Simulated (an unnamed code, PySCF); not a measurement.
Spin gap between two states, R1 and P1; the higher of the two is an excited state, each structure at its B3LYP-D3(BJ)/def2-SVP stationary point, reached from a drawn start (curvature not checked).
R1, C18H13BN2 (SMILES c1ccc2c(c1)Nc1cccc3c1B2c1ccccc1N3) (charge 0, multiplicity 1):
| atom | x (Å) | y (Å) | z (Å) |
|---|---|---|---|
| B | 0.0764 | -0.2444 | -0.0048 |
| C | 1.6187 | -0.4523 | -0.0228 |
| C | 2.2964 | -1.6797 | -0.2135 |
| C | 3.6812 | -1.7895 | -0.1997 |
| C | 4.4618 | -0.6412 | 0.0089 |
| C | 3.8511 | 0.5921 | 0.1714 |
| C | 2.4433 | 0.6993 | 0.1398 |
| N | 1.8909 | 1.9609 | 0.2561 |
| C | 0.5551 | 2.2737 | 0.1573 |
| C | 0.1381 | 3.6159 | 0.1902 |
| C | -1.2215 | 3.9051 | 0.0772 |
| C | -2.1755 | 2.8972 | -0.0614 |
| C | -1.7532 | 1.5564 | -0.0816 |
| C | -0.3792 | 1.2123 | 0.0240 |
| N | -2.6739 | 0.5421 | -0.2066 |
| C | -2.4079 | -0.8126 | -0.1420 |
| C | -3.5040 | -1.7014 | -0.1933 |
| C | -3.3015 | -3.0678 | -0.0822 |
| C | -2.0036 | -3.5736 | 0.0936 |
| C | -0.9279 | -2.6951 | 0.1269 |
| C | -1.0723 | -1.2943 | -0.0118 |
| H | 1.7119 | -2.5793 | -0.4010 |
| H | 4.1593 | -2.7593 | -0.3536 |
| H | 5.5521 | -0.7118 | 0.0301 |
| H | 4.4558 | 1.4929 | 0.3123 |
| H | 2.5372 | 2.7336 | 0.3597 |
| H | 0.8710 | 4.4196 | 0.2948 |
| H | -1.5478 | 4.9481 | 0.0978 |
| H | -3.2368 | 3.1434 | -0.1452 |
| H | -3.6463 | 0.8122 | -0.2896 |
| H | -4.5157 | -1.3012 | -0.3085 |
| H | -4.1576 | -3.7462 | -0.1183 |
| H | -1.8423 | -4.6477 | 0.2072 |
| H | 0.0670 | -3.1075 | 0.2885 |
P1, C18H13BN2 (SMILES c1ccc2c(c1)Nc1cccc3c1B2c1ccccc1N3) (charge 0, multiplicity 3):
```xyz
34

B      0.08350    -0.26696    -0.00528
C      1.62416    -0.47086    -0.00416
C      2.33034    -1.69290    -0.10629
C      3.72626    -1.77075    -0.08301
C      4.50325    -0.61398     0.04043
C      3.86148     0.62347     0.12460
C      2.45798     0.69729     0.09552
N      1.88726     1.96064     0.15802
C      0.54607     2.26047     0.10539
C      0.13226     3.61157     0.13452
C     -1.23098     3.93527     0.07782
C     -2.16755     2.89495    -0.00585
C     -1.73764     1.54879    -0.03006
C     -0.37088     1.18565     0.02344
N     -2.66964     0.54048    -0.10857
C     -2.41829    -0.82420    -0.09804
C     -3.52997    -1.68328    -0.14557
C     -3.35152    -3.06797    -0.11325
C     -2.05264    -3.57961    -0.02280
C     -0.94955    -2.72135     0.01895
C     -1.06649    -1.31198    -0.03110
H      1.77063    -2.61921    -0.22057
H      4.21247    -2.74646    -0.16283
H      5.59328    -0.67058     0.06411
H      4.44606     1.54484     0.20881
H      2.53309     2.74047     0.22024
H      0.88313     4.40438     0.20121
H     -1.55633     4.97536     0.09839
H     -3.23700     3.12059    -0.05240
H     -3.64531     0.81514    -0.14994
H     -4.53619    -1.25672    -0.20312
H     -4.21534    -3.73453    -0.15122
H     -1.89550    -4.66061     0.01636
H      0.03939    -3.16721     0.10616
```

```json
[
 {"level": "HF/cc-pVDZ", "spin gap (eV)": "3.065", "cost": "-"},
 {"level": "HF/cc-pVTZ", "spin gap (eV)": "3.012", "cost": "-"},
 {"level": "PBE/def2-TZVPP", "spin gap (eV)": "2.275", "cost": "×1"},
 {"level": "PBE-D3(BJ)/def2-TZVPP", "spin gap (eV)": "2.278", "cost": "×1"},
 {"level": "PBE-D4/def2-TZVPP", "spin gap (eV)": "2.279", "cost": "×1"},
 {"level": "r2SCAN/def2-TZVPP", "spin gap (eV)": "2.361", "cost": "×1"},
 {"level": "r2SCAN-D3(BJ)/def2-TZVPP", "spin gap (eV)": "2.362", "cost": "×1"},
 {"level": "r2SCAN-D4/def2-TZVPP", "spin gap (eV)": "2.362", "cost": "×1"},
 {"level": "B3LYP/def2-TZVPP", "spin gap (eV)": "2.592", "cost": "×2"},
 {"level": "B3LYP-D3(BJ)/def2-TZVPP", "spin gap (eV)": "2.599", "cost": "×2"},
 {"level": "B3LYP-D4/def2-TZVPP", "spin gap (eV)": "2.599", "cost": "×2"},
 {"level": "PBE0/def2-TZVPP", "spin gap (eV)": "2.641", "cost": "×1"},
 {"level": "PBE0-D3(BJ)/def2-TZVPP", "spin gap (eV)": "2.645", "cost": "×1"},
 {"level": "PBE0-D4/def2-TZVPP", "spin gap (eV)": "2.645", "cost": "×1"},
 {"level": "MP2/cc-pVDZ", "spin gap (eV)": "6.286", "cost": "×3"},
 {"level": "MP2/cc-pVTZ", "spin gap (eV)": "6.387", "cost": "×10"},
 {"level": "SCS-MP2/cc-pVDZ", "spin gap (eV)": "6.107", "cost": "-"},
 {"level": "SCS-MP2/cc-pVTZ", "spin gap (eV)": "6.244", "cost": "-"}
]
```

P less R. No zero-point or thermal terms; singlets are restricted closed shells; open shells are unrestricted.

Correlated levels freeze the cores.

Doubts at one or more of the structures used: a spin-contaminated determinant (HF/cc-pVDZ, HF/cc-pVTZ, MP2/cc-pVDZ, MP2/cc-pVTZ, SCS-MP2/cc-pVDZ, SCS-MP2/cc-pVTZ).

The values were computed with the unnamed code (Gaussian orbitals); PySCF for the D3/D4 terms. No computed number here is a measurement.

Costs are rough ratios of core time to PBE/def2-TZVPP (about 10 min over the structures, on one shared machine); a dash marks a level with no comparable run of its own.

The unnamed code is a program for electronic structure.
